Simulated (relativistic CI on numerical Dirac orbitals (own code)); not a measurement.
Computed by Dirac-Coulomb-Breit CI, separate exchange-only KLI orbitals for each configuration, model QED (radiative potential, 1s self-energy scaled to tabulated hydrogen-like ionisation energies), unscaled Slater integrals (own radial code, finite nucleus).

The strongest absorption lines from the ground level of an ion, among the configurations computed and to levels below about 814 eV (vacuum wavelength in nm, gf): 1.5240 (0.052), 1.5250 (0.2), 1.5343 (0.11), 1.5351 (0.15), 1.5359 (0.063), 1.5418 (0.058), 1.5467 (0.082), 2.6618 (2.6).

(1) Which ion is it?
A. Db XLV
B. Db XLVII
C. Db XLIX
D. Nh LV

## Answers

(1) B. Db XLVII has 59 electrons and the ground level 4s2.4p6.4d10.4f13 2F°_7/2; the strongest line goes to 4s2.4p6.4d9.4f14 2D_5/2. The pattern of lines fixes the number of electrons, and along that sequence the line energies rise steadily with the charge (about as its square where n changes within one kind of shell, about linearly where n is kept but much faster in heavy ions where fine structure, which grows about as Z⁴, sets the gap, and irregularly where shells cross), which fixes Z. Configurations outside the model, such as inner-shell arrays, can give stronger lines. At this charge energies of transitions that change n are usually good to better than 1 %, and those within a shell (Δn = 0) to a few per cent.

LS names give the leading component of a level, which can be under half, so a name can repeat, a term be missing and a line seem to break the LS rules.

Timing: the run behind this took 3 s of wall time on one thread (processor not recorded).
